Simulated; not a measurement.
**Stretch profile**

CH3BBrCl (SMILES CB(Cl)Br), singlet, at its PBE0-D4/def2-TZVP minimum:

```xyz
7
angstrom
C 0.0572 0.7565 0.0317
B 0.0218 -0.7937 0.0058
Cl 1.0795 -1.7678 0.9941
Br -1.2195 -1.7061 -1.1369
H 0.8201 1.1575 0.6987
H 0.2233 1.1444 -0.9783
H -0.9211 1.1413 0.3391
```

The bond length C1–H5 (1.090 Å at the minimum) is set to the values below, the two halves moving rigidly along the bond. Each method's energies count from its own value at the PBE0-D4 minimum structure. Program: an electronic-structure code. Basis: def2-TZVPP. Cores are frozen in the correlated methods. Filled d shells of the heavier atoms are correlated. The def2 sets are not built for correlating such inner shells, so the correlated values are less sure here.

CCSD(T) energies along the scan:
```
bond length (Å)  CCSD(T) (kJ/mol)
          0.894              92.5
          0.940              48.9
          1.007              12.9
          1.086               0.0
          1.173               9.7
          1.266              36.6
          1.366              75.9
          1.471             122.3
          1.580             171.5
```
They count from the CCSD(T) energy at the PBE0-D4 minimum.

Minimum and curvature along this coordinate at CCSD(T): A fifth-order fit through the nearest points gives 1.089 Å, with a curvature of about 33 eV/Å².

Treat the two halves as rigid bodies and work out the harmonic wavenumber of this stretch from that curvature (ν̃ = 521.5 √(k/μ) cm⁻¹ with k in eV/Å² and μ in u).

The halves weigh 140.20 and 1.01 u, so μ = 140.20 × 1.01/141.21 = 1.003 u and ν̃ = 521.5 √(33/1.003) ≈ 3000 cm⁻¹. A true normal mode mixes in other motions, so this is a guide only.

Largest difference from the CCSD(T) curve over the scan: PBE-D4 10.7; PBE0-D4 4.2; wB97M-V 6.7 kJ/mol. Each curve counts from its own value at the minimum.

T1 diagnostic: at most 0.011.

For scale, one of the runs: CCSD(T)/def2-TZVPP, 194 basis functions (an equivalent command: `dft run in.yaml --threads 4`). The run took 61 s on 4 CPU threads (shared host), with 2.2 GiB of host memory at its peak.
